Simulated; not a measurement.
Computed order of ionisation of rutherfordium. At each step one electron was removed from each of the four highest sub-shells of the ion before, moves of one valence electron (up to charge 6) and the configuration listed by NIST were tried, and the lowest configuration was kept. Code: a radial shooting solver on a logarithmic mesh with Libxc functionals. Model: Dirac Kohn-Sham, relativistic LDA (MacDonald-Vosko exchange, VWN5 correlation), spin-unpolarised, spherical densities, finite nucleus; Fermi nuclear charge, rms radius of each element as measured or else 0.836 A^(1/3) + 0.57 fm. Sub-shells are occupied by j as written (lower j first in brackets).

species,lowest configuration found,NIST configuration,margin to the next tried (eV),IE (eV),NIST IE (eV),kind
Rf14+,"[Hg] 5f(5/2: 6, 7/2: 2) 6p(1/2: 2, 3/2: 0)",-,4.069,278.05,-,
Rf15+,"[Hg] 5f(5/2: 6, 7/2: 1) 6p(1/2: 2, 3/2: 0)",-,4.220,304.95,-,
Rf16+,"[Hg] 5f(5/2: 6, 7/2: 0) 6p(1/2: 2, 3/2: 0)",-,4.373,334.77,-,
Rf17+,"[Hg] 5f(5/2: 6, 7/2: 0) 6p(1/2: 1, 3/2: 0)",-,2.277,356.38,-,
Rf18+,"[Hg] 5f(5/2: 6, 7/2: 0)",-,4.796,385.65,-,
Rf19+,"[Hg] 5f(5/2: 5, 7/2: 0)",-,27.816,415.08,-,
Rf20+,"[Hg] 5f(5/2: 4, 7/2: 0)",-,23.829,445.12,-,
Rf21+,"[Hg] 5f(5/2: 3, 7/2: 0)",-,19.663,475.75,-,
Rf22+,"[Hg] 5f(5/2: 2, 7/2: 0)",-,15.324,506.96,-,
Rf23+,"[Hg] 5f(5/2: 1, 7/2: 0)",-,10.814,538.74,-,
Rf24+,[Hg],-,6.137,572.38,-,
Rf25+,[Xe] 4f14 5d10 6s1,-,161.39,596.93,-,
Rf26+,[Xe] 4f14 5d10,same,165.38,791.10,791,theory
Rf27+,"[Xe] 4f14 5d(3/2: 4, 5/2: 5)",same,23.382,826.83,825,theory

Reference values: NIST Atomic Spectra Database (exp. = measured, semi-emp. = semi-empirical, theory = theoretical value adopted there). Spin polarisation and multiplet splitting are left out, so open shells lie too high by an amount that depends on their filling.

Beside tabulated values, note that spin-unpolarised runs miss the spin-polarisation part of the exchange energy of open shells.

Cost: 15 timed runs behind this took 0.32 to 0.39 s of wall time each (median 0.36 s), on one thread (processor not recorded).
